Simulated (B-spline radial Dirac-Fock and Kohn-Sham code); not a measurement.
Model: Dirac-Fock ΔSCF + Breit + QED. Program: a radial atomic solver. Correlation and solid-state effects are left out.

Question: An atom or ion in its tabulated ground configuration has these computed binding energies (the last is its least bound level). Which is it?

```csv
level,binding energy (eV)
K,41412.3
L1,9477.2
"L2,3",8961.0
```

Answer: Ba⁴⁸⁺: Z = 56 with 8 electrons, [He] 2s2 2p4. The hydrogen-like estimate √(E/Ry) = 55.2 for the K level lies 0.8 below Z (screening lowers it, relativity raises it); the outermost level, at 8961.0 eV, fixes the charge.

Question: An atom or ion in its tabulated ground configuration has these computed binding energies (the last is its least bound level). Which is it?

```
level  binding energy (eV)
   1s             110374.1
   2s              23392.0
2p1/2              22637.4
2p3/2              19408.5
3p3/2               7232.5
3d5/2               6569.9
   4s               4093.5
```

Answer: Ac⁵⁹⁺: Z = 89 with 30 electrons, [Ar] 3d10 4s2. The hydrogen-like estimate √(E/Ry) = 90.1 for the K level lies 1.1 above Z (screening lowers it, relativity raises it); the outermost level, at 4093.5 eV, fixes the charge.
